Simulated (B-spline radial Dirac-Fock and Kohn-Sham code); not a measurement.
**Binding energies of Ac¹⁵⁺**

System: actinium as Ac¹⁵⁺ in the configuration [Xe] 4f14 5d6; nuclear rms radius 5.6697 fm (A = 227).

Level of theory: multi-electron Dirac-Fock with separately optimised hole states, Breit and Lamb-shift corrections added in first order; a radial atomic solver. Correlation energy is missing from these numbers. Energies are counted from the vacuum level.

All terms are in eV, carry their sign (relaxation lowers the binding energy) and add up to the binding energy; ⟨r⟩ is the mean radius of the orbital in the initial state.

| subshell | −ε (Koopmans) | relaxation | Gaunt | retardation | self-energy | vacuum polarisation | binding energy | ⟨r⟩ (bohr) |
| --- | --- | --- | --- | --- | --- | --- | --- | --- |
| 1s | 107791.0 | -93.74 | -473.09 | 45.41 | -298.77 | 71.17 | 107042.0 | 0.014 |
| 2s | 20282.5 | -53.24 | -56.47 | 4.31 | -47.75 | 10.90 | 20140.2 | 0.059 |
| 2p1/2 | 19517.8 | -58.77 | -95.60 | 9.39 | -3.42 | 1.11 | 19370.5 | 0.048 |
| 2p3/2 | 16263.5 | -53.36 | -61.65 | 14.38 | -4.29 | -0.33 | 16158.3 | 0.058 |
| 3s | 5338.9 | -27.09 | -11.02 | 0.82 | -11.21 | 2.53 | 5292.9 | 0.154 |
| 3p1/2 | 4993.3 | -28.56 | -18.78 | 1.54 | -1.08 | 0.29 | 4946.7 | 0.145 |
| 3p3/2 | 4241.6 | -25.63 | -11.68 | 2.88 | -1.13 | -0.10 | 4206.0 | 0.163 |
| 3d3/2 | 3691.9 | -29.14 | -8.42 | 0.82 | 0.73 | -0.11 | 3655.8 | 0.141 |
| 3d5/2 | 3538.1 | -28.15 | -5.89 | 0.89 | 0.33 | -0.11 | 3505.1 | 0.146 |
| 4s | 1568.2 | -9.10 | -2.53 | 0.20 | -2.95 | 0.67 | 1554.4 | 0.337 |
| 4p1/2 | 1412.9 | -9.21 | -4.37 | 0.35 | -0.23 | 0.07 | 1399.6 | 0.336 |
| 4p3/2 | 1217.4 | -7.75 | -2.48 | 0.69 | -0.25 | -0.03 | 1207.6 | 0.370 |
| 4d3/2 | 967.3 | -8.04 | -1.40 | 0.12 | 0.21 | -0.03 | 958.1 | 0.369 |
| 4d5/2 | 930.7 | -7.58 | -0.81 | 0.14 | 0.11 | -0.03 | 922.5 | 0.380 |
| 4f5/2 | 602.3 | -8.14 | 0.04 | -0.07 | 0.17 | -0.02 | 594.2 | 0.372 |
| 4f7/2 | 593.1 | -7.91 | 0.31 | -0.07 | 0.14 | -0.02 | 585.6 | 0.377 |
| 5s | 542.8 | -1.47 | -0.61 | 0.05 | -0.74 | 0.17 | 540.2 | 0.704 |
| 5p1/2 | 479.4 | -1.39 | -0.99 | 0.08 | -0.05 | 0.02 | 477.1 | 0.730 |
| 5p3/2 | 432.1 | -1.08 | -0.54 | 0.16 | -0.05 | -0.01 | 430.6 | 0.795 |
| 5d | 334.1 | -0.83 | -0.16 | 0.02 | 0.04 | -0.01 | 333.1 | 0.888 |

For the deepest level, K (1s), the Breit terms make up -0.400 % of the binding energy, QED -0.213 % and orbital relaxation -0.088 %.

Spin-orbit splittings: 2p 3212.2 eV, 3p 740.7 eV, 3d 150.6 eV, 4p 192.0 eV, 4d 35.63 eV, 4f 8.68 eV, 5p 46.49 eV.

Going to the tabulated ground configuration of the next ion removes an electron from O4,5 (5d), computed at 333.1 eV. NIST lists 330 ± 3 eV as the ionisation energy of this species (theoretical), -3.15 eV from the computed value. Where a p, d or f shell is open in either ion the computed value averages over both j values and all terms, while the table refers to the lowest levels; that difference holds spin-orbit splitting (largest in heavy or highly charged ions), term energies where several electrons share open shells, and correlation, and it can reach 10 % or more.
